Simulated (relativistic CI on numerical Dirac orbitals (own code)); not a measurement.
# No³⁺: 6p photoemission

Computed with this model: Dirac-Coulomb-Breit CI, orbitals from a KLI potential per configuration, model QED (radiative potential, 1s self-energy scaled to tabulated hydrogen-like ionisation energies), valence Slater integrals scaled by 0.9, multiplet model of photoemission in the sudden approximation; configurations [Rn] 5f13 → [Xe] 4f14 5d10 5f13 6s2 6p5; 300 K; Lorentzian 0.8 eV and Gaussian 0.5 eV FWHM. Energies are those of the free ion, without screening or charge transfer. The energies are binding energies and can lie tens of eV above those of solids. S is read from ⟨S²⟩ = S(S + 1).

Computed curve for free ion, scaled to 100 at the maximum (points under 2 are left out and the grid is thinned):

(Energy (eV), Intensity): (52.4, 2.1), (52.6, 2.4), (52.8, 2.7), (53.0, 3.1), (53.2, 3.7), (53.5, 4.8), (53.7, 5.8), (53.9, 7.2), (54.1, 9.2), (54.3, 12.2), (54.5, 16.9), (54.7, 24.5), (54.9, 37.3), (55.1, 57.3), (55.3, 81.6), (55.6, 100.0), (55.8, 87.3), (56.0, 64.0), (56.2, 43.4), (56.4, 30.4), (56.6, 23.9), (56.8, 22.1), (57.0, 23.6), (57.2, 25.7), (57.4, 25.2), (57.7, 18.2), (57.9, 13.0), (58.1, 9.4), (58.3, 7.3), (58.5, 6.1), (58.7, 5.6), (58.9, 5.0), (59.1, 4.3), (59.3, 3.5), (59.5, 2.8), (59.8, 2.1), (72.7, 2.3), (72.9, 2.8), (73.1, 3.4), (73.3, 4.3), (73.5, 5.5), (73.7, 7.4), (73.9, 10.4), (74.1, 15.4), (74.3, 23.1), (74.6, 38.6), (74.8, 47.2), (75.0, 51.1), (75.2, 49.3), (75.4, 41.2), (75.6, 29.9), (75.8, 19.9), (76.0, 13.2), (76.2, 9.1), (76.4, 6.6), (76.7, 4.4), (76.9, 3.5), (77.1, 2.8), (77.3, 2.4), (77.5, 2.0)

The ground state has S = 0.50, and the centroid lies at 62.27 eV.
